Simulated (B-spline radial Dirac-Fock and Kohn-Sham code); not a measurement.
## Mt³⁷⁺: scattering cross sections and density moments

System: meitnerium as Mt³⁷⁺, [Xe] 4f14 5d4 (predicted ground configuration).

Level of theory: Dirac-Fock orbitals of the configuration average with a finite nucleus; an atomic code on a B-spline grid.

```
Sum of ⟨r⟩                          : 16.94 bohr
Sum of ⟨r²⟩                         : 6.358 bohr²
Sum of ⟨1/r⟩                        : 1055.6 per bohr
Langevin diamagnetic susceptibility : -5.04 × 10⁻⁶ cm³/mol
Lamb shielding (α²/3)Σ⟨1/r⟩         : 18740 ppm
```

Coherent scattering is the Thomson cross section weighted by f₀², without anomalous dispersion; incoherent scattering is Klein-Nishina weighted by S. The Lamb formula is the non-relativistic shielding expression. Electron correlation is left out. A dash stands where the photon energy is too low for the impulse approximation behind that column.

```csv
hν (keV),coherent (b),incoherent (b),incoherent per electron (b)
2,3391,–,–
8.0478,2713,3.898,0.0541
10,2438,5.304,0.0737
30,862.4,15.98,0.222
50,432.6,21.33,0.296
200,46.59,25.07,0.348
500,9.028,19.72,0.274
1000,2.468,14.85,0.206
```

Incoherent scattering overtakes coherent scattering between 200 and 500 keV.

Values without a named source are computed, but for edge energies of neutral atoms, which are taken from tables.
